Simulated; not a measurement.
The numbers below are computed, except where a source is named.
Cm IV, 93 electrons, occupied as [Hg] 5f7 6p5.75 6f0.25 (fractional occupations, a model configuration).

Code: a radial shooting solver on a logarithmic mesh with Libxc functionals. Model: scalar-relativistic Kohn-Sham, LDA (Slater exchange, Perdew-Wang correlation), spin-polarised, spherical densities, finite nucleus; open shells are filled with parallel spins first (spin-orbit coupling, left out, can overturn this in heavy ions); Fermi nuclear charge, rms radius 5.8153 fm.

Energy parts (eV):
part                       energy
total                  -848519.16
kinetic                1014988.25
electron-nucleus      -2161398.57
Hartree                 311338.37
exchange-correlation    -13447.21

Orbitals (lengths in bohr, moments of r in powers of bohr):
[
 {"orbital": "1s up", "occ.": "1", "eigenvalue (eV)": "-128634.7", "<r^4>": "1.561e-07", "<r>": "0.01281", "<1/r>": "132.5", "<r^2>": "0.0002320"},
 {"orbital": "1s down", "occ.": "1", "eigenvalue (eV)": "-128634.7", "<r^4>": "1.561e-07", "<r>": "0.01281", "<1/r>": "132.5", "<r^2>": "0.0002320"},
 {"orbital": "2s up", "occ.": "1", "eigenvalue (eV)": "-24479.00", "<r^4>": "0.00002091", "<r>": "0.05374", "<1/r>": "31.27", "<r^2>": "0.003445"},
 {"orbital": "2s down", "occ.": "1", "eigenvalue (eV)": "-24478.94", "<r^4>": "0.00002091", "<r>": "0.05374", "<1/r>": "31.27", "<r^2>": "0.003445"},
 {"orbital": "2p up", "occ.": "3", "eigenvalue (eV)": "-20047.31", "<r^4>": "0.00001986", "<r>": "0.05066", "<1/r>": "25.51", "<r^2>": "0.003150"},
 {"orbital": "2p down", "occ.": "3", "eigenvalue (eV)": "-20047.26", "<r^4>": "0.00001986", "<r>": "0.05066", "<1/r>": "25.51", "<r^2>": "0.003150"},
 {"orbital": "3s up", "occ.": "1", "eigenvalue (eV)": "-6287.507", "<r^4>": "0.0007358", "<r>": "0.1388", "<1/r>": "11.48", "<r^2>": "0.02208"},
 {"orbital": "3s down", "occ.": "1", "eigenvalue (eV)": "-6286.674", "<r^4>": "0.0007357", "<r>": "0.1388", "<1/r>": "11.48", "<r^2>": "0.02207"},
 {"orbital": "3p up", "occ.": "3", "eigenvalue (eV)": "-5069.364", "<r^4>": "0.0009055", "<r>": "0.1439", "<1/r>": "9.875", "<r^2>": "0.02406"},
 {"orbital": "3p down", "occ.": "3", "eigenvalue (eV)": "-5068.498", "<r^4>": "0.0009054", "<r>": "0.1439", "<1/r>": "9.876", "<r^2>": "0.02406"},
 {"orbital": "3d up", "occ.": "5", "eigenvalue (eV)": "-4076.271", "<r^4>": "0.0007028", "<r>": "0.1312", "<1/r>": "9.117", "<r^2>": "0.02010"},
 {"orbital": "3d down", "occ.": "5", "eigenvalue (eV)": "-4075.568", "<r^4>": "0.0007026", "<r>": "0.1312", "<1/r>": "9.117", "<r^2>": "0.02010"},
 {"orbital": "4s up", "occ.": "1", "eigenvalue (eV)": "-1662.678", "<r^4>": "0.01455", "<r>": "0.2991", "<1/r>": "5.028", "<r^2>": "0.1009"},
 {"orbital": "4s down", "occ.": "1", "eigenvalue (eV)": "-1662.056", "<r^4>": "0.01455", "<r>": "0.2991", "<1/r>": "5.028", "<r^2>": "0.1009"},
 {"orbital": "4p up", "occ.": "3", "eigenvalue (eV)": "-1265.176", "<r^4>": "0.02063", "<r>": "0.3240", "<1/r>": "4.374", "<r^2>": "0.1191"},
 {"orbital": "4p down", "occ.": "3", "eigenvalue (eV)": "-1264.597", "<r^4>": "0.02061", "<r>": "0.3240", "<1/r>": "4.374", "<r^2>": "0.1191"},
 {"orbital": "4d up", "occ.": "5", "eigenvalue (eV)": "-887.8989", "<r^4>": "0.02557", "<r>": "0.3353", "<1/r>": "3.951", "<r^2>": "0.1293"},
 {"orbital": "4d down", "occ.": "5", "eigenvalue (eV)": "-887.2618", "<r^4>": "0.02552", "<r>": "0.3352", "<1/r>": "3.951", "<r^2>": "0.1292"},
 {"orbital": "4f up", "occ.": "7", "eigenvalue (eV)": "-496.6171", "<r^4>": "0.02746", "<r>": "0.3276", "<1/r>": "3.613", "<r^2>": "0.1251"},
 {"orbital": "4f down", "occ.": "7", "eigenvalue (eV)": "-495.7322", "<r^4>": "0.02734", "<r>": "0.3275", "<1/r>": "3.613", "<r^2>": "0.1249"},
 {"orbital": "5s up", "occ.": "1", "eigenvalue (eV)": "-400.3696", "<r^4>": "0.2477", "<r>": "0.6137", "<1/r>": "2.303", "<r^2>": "0.4210"},
 {"orbital": "5s down", "occ.": "1", "eigenvalue (eV)": "-397.6326", "<r^4>": "0.2454", "<r>": "0.6123", "<1/r>": "2.311", "<r^2>": "0.4190"},
 {"orbital": "5p up", "occ.": "3", "eigenvalue (eV)": "-274.5814", "<r^4>": "0.4137", "<r>": "0.6931", "<1/r>": "1.973", "<r^2>": "0.5391"},
 {"orbital": "5p down", "occ.": "3", "eigenvalue (eV)": "-271.1706", "<r^4>": "0.4094", "<r>": "0.6911", "<1/r>": "1.981", "<r^2>": "0.5361"},
 {"orbital": "5d up", "occ.": "5", "eigenvalue (eV)": "-148.4848", "<r^4>": "0.8154", "<r>": "0.8057", "<1/r>": "1.649", "<r^2>": "0.7367"},
 {"orbital": "5d down", "occ.": "5", "eigenvalue (eV)": "-144.4937", "<r^4>": "0.8101", "<r>": "0.8034", "<1/r>": "1.656", "<r^2>": "0.7331"},
 {"orbital": "5f up", "occ.": "7", "eigenvalue (eV)": "-34.2455", "<r^4>": "5.492", "<r>": "1.182", "<1/r>": "1.115", "<r^2>": "1.679"},
 {"orbital": "5f down", "occ.": "0", "eigenvalue (eV)": "-30.2701", "<r^4>": "6.536", "<r>": "1.213", "<1/r>": "1.097", "<r^2>": "1.789"},
 {"orbital": "6s up", "occ.": "1", "eigenvalue (eV)": "-83.5050", "<r^4>": "5.585", "<r>": "1.333", "<1/r>": "0.9937", "<r^2>": "1.982"},
 {"orbital": "6s down", "occ.": "1", "eigenvalue (eV)": "-79.6988", "<r^4>": "5.844", "<r>": "1.346", "<1/r>": "0.9827", "<r^2>": "2.021"},
 {"orbital": "6p up", "occ.": "3", "eigenvalue (eV)": "-52.6766", "<r^4>": "12.99", "<r>": "1.632", "<1/r>": "0.7923", "<r^2>": "2.984"},
 {"orbital": "6p down", "occ.": "2.75", "eigenvalue (eV)": "-49.7671", "<r^4>": "14.09", "<r>": "1.662", "<1/r>": "0.7754", "<r^2>": "3.097"},
 {"orbital": "6d up", "occ.": "0", "eigenvalue (eV)": "-25.1990", "<r^4>": "59.05", "<r>": "2.334", "<1/r>": "0.5408", "<r^2>": "6.173"},
 {"orbital": "6d down", "occ.": "0", "eigenvalue (eV)": "-23.6596", "<r^4>": "67.75", "<r>": "2.413", "<1/r>": "0.5199", "<r^2>": "6.600"},
 {"orbital": "6f up", "occ.": "0.25", "eigenvalue (eV)": "-10.2370", "<r^4>": "1012", "<r>": "4.829", "<1/r>": "0.2547", "<r^2>": "26.16"},
 {"orbital": "6f down", "occ.": "0", "eigenvalue (eV)": "-9.7488", "<r^4>": "1169", "<r>": "5.005", "<1/r>": "0.2476", "<r^2>": "28.12"},
 {"orbital": "7s up", "occ.": "0", "eigenvalue (eV)": "-24.7615", "<r^4>": "145.8", "<r>": "3.029", "<1/r>": "0.4196", "<r^2>": "10.19"},
 {"orbital": "7s down", "occ.": "0", "eigenvalue (eV)": "-23.8055", "<r^4>": "156.6", "<r>": "3.083", "<1/r>": "0.4119", "<r^2>": "10.56"}
]

The highest occupied level is 6f up at -10.237 eV. The configuration is held as typed, so some empty levels lie below it. Spin moment in Bohr magnetons: 7.5. The density falls to 0.001 e/bohr^3 at r = 3.53 bohr.

Run on one thread of a shared host, so times are rough (Arm Neoverse V2): 0.39 s of CPU time, 0.39 s wall, 16 iterations on 2297 mesh points.
